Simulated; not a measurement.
`CB/C=C/[SiH3]` + HCl → `CBCl` + `C=C[SiH3]`  (ligand exchange at a B–C bond)

Gas-phase electronic energies from the program, PBE0-D4/def2-TZVP geometries. CCSD(T)/CBS adds triple-zeta CCSD(T) − MP2 to the extrapolated MP2 energy (def2 sets, frozen cores). This one scheme is used for every species. DFT in def2-TZVPP. Each species was taken in one conformer, which may not be the lowest.

```json
{"level": "PBE-D4", "ΔE (kJ/mol)": "-81.7"}
{"level": "MP2/def2-QZVPP", "ΔE (kJ/mol)": "-83.8"}
```

(1) What does CCSD(T)/CBS give? (An estimate is asked.)

Largest T1 diagnostic among the species: 0.011.

Answers

(1) Computed: -81.9 kJ/mol. The listed levels differ from it by 0.2, -1.9 kJ/mol.

In def2-TZVPP, CCSD(T) changes the Hartree–Fock value by +8.5 kJ/mol (the triples alone add +0.7 kJ/mol) and MP2 changes it by +6.5 kJ/mol. The D4 term adds +4.8 kJ/mol with B3LYP and +3.0 kJ/mol with PBE0; it sums over pairs of atoms, weighted by their polarisabilities, and B3LYP, whose exchange is more repulsive, gets the larger term.

B3LYP here is the variant with VWN-RPA as its local correlation; programs differ in this.

CCSD(T)/CBS has its own doubt, a few kJ/mol and more with outer-core shells, so smaller differences from it don't rank the levels.

Wall times of runs on species here (2 to 9 atoms): CCSD(T)/def2-QZVPP single point, 0.95 s; PBE0-D4/def2-TZVP vibrational analysis (3 runs), 1.5 to 65 s each. They ran on 2 threads (processor not recorded). The program was a development build.
